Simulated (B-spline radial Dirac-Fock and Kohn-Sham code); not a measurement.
# Core and valence levels of At²⁶⁺

System: At²⁶⁺, [Kr] 4d10 4f13; nuclear rms radius 5.5391 fm (A = 210).

The run's input, task.json:

```json
{"items": [{
  "Z": 85,
  "q": 26,
  "cfg": [[1, 0, 2], [2, 0, 2], [2, 1, 6], [3, 0, 2], [3, 1, 6], [3, 2, 10], [4, 0, 2], [4, 1, 6], [4, 2, 10], [4, 3, 13]],
  "A": 210,
  "rrms": 5.5391,
  "do": ["binding"]
}]}
```

Command: `python xray_run.py task.json out`

Calculated with a radial atomic solver, using multi-electron Dirac-Fock with separately optimised hole states, Breit and Lamb-shift corrections added in first order. No correlation. Energies are counted from the vacuum level.

All terms are in eV, carry their sign (relaxation lowers the binding energy) and add up to the binding energy; ⟨r⟩ is the mean radius of the orbital in the initial state.

```
subshell  −ε (Koopmans)  relaxation    Breit  self-energy  vacuum polarisation  binding energy  ⟨r⟩ (bohr)
      1s        97123.2      -82.67  -364.68      -249.62                55.89         96482.1       0.015
      2s        18354.4      -44.43   -43.66       -38.83                 8.27         18235.7       0.064
   2p1/2        17650.8      -49.51   -72.14        -2.09                 0.71         17527.8       0.052
   2p3/2        15045.1      -44.95   -40.86        -3.42                -0.25         14955.6       0.061
      3s         5084.0      -20.17    -8.62        -9.14                 1.91          5048.0       0.165
   3p1/2         4767.6      -21.44   -14.48        -0.75                 0.18          4731.1       0.156
   3p3/2         4171.5      -19.08    -7.72        -0.92                -0.07          4143.7       0.172
   3d3/2         3663.2      -22.16    -6.58         0.55                -0.08          3634.9       0.150
   3d5/2         3538.7      -21.34    -4.40         0.23                -0.07          3513.2       0.155
      4s         1751.8       -4.57    -2.18        -2.43                 0.51          1743.1       0.360
   4p1/2         1611.7       -4.66    -3.56        -0.19                 0.05          1603.4       0.360
   4p3/2         1457.0       -3.72    -1.78        -0.24                -0.02          1451.3       0.390
   4d3/2         1229.4       -3.91    -1.32         0.12                -0.02          1224.2       0.389
   4d5/2         1199.7       -3.61    -0.80         0.05                -0.02          1195.3       0.399
      4f          900.3       -4.02    -0.13         0.08                -0.01           896.2       0.393
```

For the deepest level, K (1s), the Breit terms make up -0.378 % of the binding energy, QED -0.201 % and orbital relaxation -0.086 %.

Spin-orbit splittings: 2p 2572.1 eV, 3p 587.4 eV, 3d 121.8 eV, 4p 152.1 eV, 4d 28.91 eV.

Going to the tabulated ground configuration of the next ion removes an electron from N6,7 (4f), computed at 896.2 eV. NIST lists 860 ± 40 eV as the ionisation energy of this species (theoretical), -36.21 eV from the computed value, within the stated uncertainty.
